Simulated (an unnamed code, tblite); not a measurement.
Cost and result up the ladder for Ru(C5H4NH2)2 (C₁₀H₁₂N₂Ru) (25 atoms). Charge 0, multiplicity 1. Geometry: PBE-D4/def2-SVP.

Cartesian coordinates in Å:
```
Ru -0.0004 -0.0006 -0.0003
C -0.1848 -1.0857 1.9455
N -1.1810 -0.9109 2.9121
C -0.2278 -2.0041 0.8313
C 1.0279 -1.9088 0.1176
C 1.8252 -0.8988 0.7562
C 1.0653 -0.3662 1.8671
H -0.8311 -0.5538 3.8032
H -1.7629 -1.7381 3.0573
H -1.0465 -2.7013 0.6121
H 1.3205 -2.5115 -0.7510
H 2.8366 -0.5911 0.4634
H 1.4033 0.4017 2.5746
C 0.1857 1.0869 -1.9448
N 1.1835 0.9144 -2.9102
C -1.0635 0.3656 -1.8693
C -1.8260 0.8959 -0.7591
C -1.0312 1.9061 -0.1178
C 0.2256 2.0040 -0.8294
H 1.7663 1.7417 -3.0516
H 0.8350 0.5605 -3.8031
H -1.3993 -0.4020 -2.5783
H -2.8375 0.5864 -0.4683
H -1.3261 2.5074 0.7510
H 1.0430 2.7021 -0.6081
```

The unnamed code on 4 threads of Arm Neoverse V2 on a shared host; xTB runs through tblite. Times are rough, summed over both states, and most runs start from the orbitals of an earlier one. PBE0-D4/def2-SVP serves as the yardstick here, not as an exact answer. Differences are given only for rows in sets of like size (and for xTB, whose basis is part of the method), since another set adds its own error. The other state is a triplet at its own geometry.

In the def2 sets Ru takes a core potential, while STO-3G treats all electrons; there is no spin–orbit coupling. The xTB rows come from tblite. Correlated methods freeze 12 core orbitals; core or outer-core shells of Ru are correlated, in sets that lack core-valence functions.

Second-order perturbation terms are unreliable where d shells bring near-degenerate states, and here MP2/def2-SVP lies more than 0.4 eV from the median of the functionals without such a term.

Correlated methods converge slowly with the basis, most of all in double-zeta sets.

xTB has no spin-polarisation term.

```
           level  functions  triplet − singlet (eV)  difference from PBE0-D4/def2-SVP (eV)                                   remarks
        GFN1-xTB         81                    1.90                                  -0.44                                         –
       HF/STO-3G         99                    0.76                                      –   spin-contaminated (⟨S²⟩ 2.15) (triplet)
    MP2/def2-SVP        259                    3.21                                   0.87  test for broken spin undecided (singlet)
PBE0-D4/def2-SVP        259                    2.34                                   0.00                                         –
        GFN2-xTB         69                    1.58                                  -0.76                                         –
 PBE-D4/def2-SVP        259                    2.29                                  -0.05                                         –
```

**Question.** Estimate how long each takes.

**Answer.** HF/STO-3G 7.7 s; PBE-D4/def2-SVP 20 s; MP2/def2-SVP 44 s; PBE0-D4/def2-SVP 45 s. On shared hardware such times vary by a factor of up to 3.
